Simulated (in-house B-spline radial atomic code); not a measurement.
Ionisation energies with and without relativity, with size and susceptibility from the Dirac run. Dirac energy differences include first-order Breit, QED and recoil terms. NIST's values go from ground level to ground level; the uncertainty of those that are theory runs from under 0.1 % in few-electron ions to several per cent in heavy many-electron ones. Computed with an all-electron radial atomic-structure program (B-spline basis): non-relativistic Hartree-Fock and Dirac-Hartree-Fock, averages of the configuration (point nuclei without relativity, finite nuclei with it).

| ion | configuration | configuration after | ionisation non-relativistic (eV) | ionisation Dirac Breit and QED (eV) | tabulated value (eV) | radius at density 0.001 (bohr) | diamagnetic susceptibility (10⁻⁶ cm³/mol) |
| --- | --- | --- | --- | --- | --- | --- | --- |
| Cu2+ | [Ar] 3d9 | [Ar] 3d8 | 36.14 | 35.84 | 36.841 | 2.829 | -11.91 |
| Zn2+ | [Ar] 3d10 | [Ar] 3d9 | 37.48 | 37.15 | 39.7233 | 2.785 | -11.669 |
| Ga2+ | [Ar] 3d10 4s1 | [Ar] 3d10 | 29.18 | 29.61 | 30.72576 | 3.335 | -14.005 |
| Xe2+ | [Kr] 4d10 5s2 5p4 | [Kr] 4d10 5s2 5p3 | ? | ? | ? | ? | ? |
| Pr2+ | [Xe] 4f3 | [Xe] 4f2 | 21.26 | 18.02 | 21.6237 | 3.621 | -33.67 |
| Tb2+ | [Xe] 4f9 | [Xe] 4f8 | 24.75 | 20.59 | 21.82 | 3.391 | -30.38 |
| Dy2+ | [Xe] 4f10 | [Xe] 4f9 | 25.11 | 20.77 | 22.89 | 3.359 | -29.881 |
| Er2+ | [Xe] 4f12 | [Xe] 4f11 | ? | ? | ? | ? | ? |
| Ir2+ | [Xe] 4f14 5d7 | [Xe] 4f14 5d6 | 29.93 | 28.83 | 28 | 3.577 | -33.373 |
| Ac2+ | [Rn] 7s1 | [Xe] 4f14 5d10 6s2 6p6 | 15.12 | 16.60 | 17.436 | 4.602 | -54.848 |
| Cm2+ | [Rn] 5f8 | [Rn] 5f7 | ? | ? | ? | ? | ? |
| Es2+ | [Rn] 5f11 | [Rn] 5f10 | 31.01 | 22.60 | 22.7 | 3.516 | -41.835 |

**Question.** Fill in the row of Xe2+.

**Answer.** ionisation non-relativistic (eV): 30.67; ionisation Dirac Breit and QED (eV): 30.84; tabulated value (eV): 31.05; radius at density 0.001 (bohr): 3.886; diamagnetic susceptibility (10⁻⁶ cm³/mol): -34.281.

**Question.** Fill in the row of Er2+.

**Answer.** ionisation non-relativistic (eV): 25.69; ionisation Dirac Breit and QED (eV): 20.97; tabulated value (eV): 22.7; radius at density 0.001 (bohr): 3.298; diamagnetic susceptibility (10⁻⁶ cm³/mol): -28.928.

**Question.** Fill in the row of Cm2+.

**Answer.** ionisation non-relativistic (eV): 27.29; ionisation Dirac Breit and QED (eV): 20.10; tabulated value (eV): 20.1; radius at density 0.001 (bohr): 3.638; diamagnetic susceptibility (10⁻⁶ cm³/mol): -43.64.

Time and hardware: 48 timed runs behind this took 0.04 to 2.3 s of wall time each (median 0.53 s), on one thread (processor not recorded).
